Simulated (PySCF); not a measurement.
Input for PySCF:
```python
from pyscf import gto, scf, dft

mol = gto.M(
    atom='''
B    -1.219616   -0.116777   -0.411831
H    -1.804596   -0.746424    0.417949
H    -1.501985    0.912460   -0.948607
H    -1.633522   -0.783471   -1.312797
O     1.233239    0.143631    0.447445
C     0.195379    0.008712    0.053841
''',
    basis='sto-3g',
    charge=1,
    spin=1,
    verbose=4,
)

mf = dft.UKS(mol)
mf.xc = 'b3lyp'
mf.kernel()
```

**Question.** What is the computed Mulliken (on the basis functions themselves) charges in atom order (PySCF with B3LYP/STO-3G)?

**Answer.** B1 0.01, H2 0.15, H3 0.15, H4 0.22, O5 0.08, C6 0.38

**Question.** Estimate the HOMO energy that B3LYP/STO-3G returns for this input.

**Answer.** -16.21 eV

**Question.** Estimate the total energy that B3LYP/STO-3G returns for this input.

**Answer.** -137.747726 Ha

**Question.** Estimate the <S^2> that B3LYP/STO-3G returns for this input.

**Answer.** 0.754

**Question.** Give the nuclear repulsion energy at the level B3LYP/STO-3G.

**Answer.** 57.0657 Eh

These values belong to the state on which the SCF converged, which isn't shown to be the lowest.
